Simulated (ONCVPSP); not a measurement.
Scattering properties, ONCV potential for Au (Z = 79)

ONCVPSP 4.0.1 input, shortened (lines: element, Z, core and valence counts, functional; n l f; lmax; l rc ep ncon nbas qcut; lloc lpopt rc5 dvloc0; l nproj debl; icmod fcfact rcfact), PBEsol, fully relativistic:

```
  Au 79.00   10    4  -116133      upf
    1    0    2.00
    2    0    2.00
    2    1    6.00
    3    0    2.00
    3    1    6.00
    3    2   10.00
    4    0    2.00
    4    1    6.00
    4    2   10.00
    4    3   14.00
    5    0    2.00
    5    1    6.00
    5    2   10.00
    6    1    1.00
    2
    0    1.50    0.00    4    7   10.50
    1    2.05    0.00    4    7    7.90
    2    1.65    0.00    4    9    9.10
    4    3    1.00    0.00
    0    1    0.80
    1    2    3.90
    2    3    3.20
    2    0.50    1.05
```

Open shells are filled in proportion to 2j + 1.

The phase is arctan(r·R′/R) of the radial function R(r), unwrapped; energies in Ha, scanned from -6 to 5 Ha. A pole is an energy at which the radial function vanishes at the test radius. The pseudo phase is shifted by a multiple of π to meet the all-electron one at the reference energy, and phase errors are pseudo minus all-electron; the curves can meet again beyond the range given. Levels narrower than the energy grid can be missing from the lists of poles.

| channel | radius (bohr) | reference energy (Ha) | poles, all-electron | poles, pseudo | unbroken range about the reference energy with phases within 0.05 rad | phase error 1 Ha above the reference energy (rad) |
| --- | --- | --- | --- | --- | --- | --- |
| s | 1.52 | -4.05 | -3.54 | -3.55, 0.57 | below -1.5 | -0.005 |
| p3/2 | 2.09 | -0.06 | -1.99, 3.69 | -1.99, 3.62 | the whole range | -0.001 |
| p1/2 | 2.09 | -0.08 | -2.65, 3.08 | -2.65, 3.04 | the whole range | -0.001 |
| d5/2 | 1.67 | -0.31 | 1.11 | 1.11 | the whole range | -0.000 |
| d3/2 | 1.67 | -0.37 | 0.94 | 0.94 | the whole range | -0.000 |

Phases in the d3/2 channel:

```
E (Ha)  all-electron  pseudo
 -5.96         1.347   1.347
 -5.40         1.331   1.331
 -4.84         1.311   1.311
 -4.28         1.285   1.285
 -3.72         1.250   1.250
 -3.16         1.199   1.199
 -2.60         1.118   1.118
 -2.04         0.967   0.967
 -1.48         0.601   0.601
 -0.92        -0.354  -0.354
 -0.36        -1.121  -1.121
  0.20        -1.402  -1.402
  0.76        -1.538  -1.538
  1.32        -1.629  -1.629
  1.88        -1.708  -1.708
  2.44        -1.795  -1.795
  3.00        -1.914  -1.914
  3.56        -2.127  -2.127
  4.12        -2.624  -2.624
  4.68        -3.554  -3.554
```

Time and hardware: the ONCVPSP run behind this needed 8.2 s of wall time on one thread (processor not recorded).
